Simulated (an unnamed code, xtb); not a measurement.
Ligand exchange: C2H5F + HI → CH2FI + CH4

Species: C2H5F `CCF`, singlet; HI (hydrogen iodide), singlet; CH2FI (fluoroiodomethane) `FCI`, singlet; CH4 (methane) `C`, singlet. The partners trade CH3 for I: C–CH3 and H–I bonds give way to C–I and H–CH3.

Shapes, held fixed at every level: PBE0-D4/def2-TZVP. Programs: unnamed code, xtb 6.7.1. The zero-point and thermal change to 298 K, harmonic and unscaled (PBE0-D4/def2-TZVP), is +4.1 kJ/mol.

```csv
level,kind,ΔH(298 K) (kJ/mol),less CCSD(T)/def2-TZVPP,core time (sum over the molecules)
GFN2-xTB,semi-empirical,+57.2,+33.9,–
PBE-D4/def2-TZVPP,GGA,+12.4,-10.9,6.2 s
B3LYP-D4/def2-TZVPP,global hybrid,+16.3,-7.0,4.7 min
r2SCAN0-D4/def2-TZVPP,global hybrid,+21.9,-1.4,10 s
wB97X-V/def2-TZVPP,range-separated hybrid,+24.2,+0.9,17 s
B2PLYP/def2-TZVPP,double hybrid,+19.0,-4.3,10 s
CCSD/def2-SVP,coupled cluster or CI,+43.4,+20.1,–
CCSD(T)/def2-TZVPP,coupled cluster or CI,+23.3,0.0,34 s
```

The highest level, CCSD(T)/def2-TZVPP, gives ΔH(298 K) = +23.3 kJ/mol; the levels span +12.4 to +57.2. The column of differences is taken from that level and isn't an error. No measured value is set beside it here. For atoms past krypton def2 sets carry core potentials with scalar relativity. Outer-core shells of I are correlated, in sets that cover them unevenly. Core time is wall time times threads, on shared x86 and Arm servers, and rough.

40 timed runs behind this, on 1 to 2 threads of various AMD EPYC, Arm Neoverse and Intel Xeon processors (where recorded). Some hosts were shared with other jobs. The unnamed code was a development build.
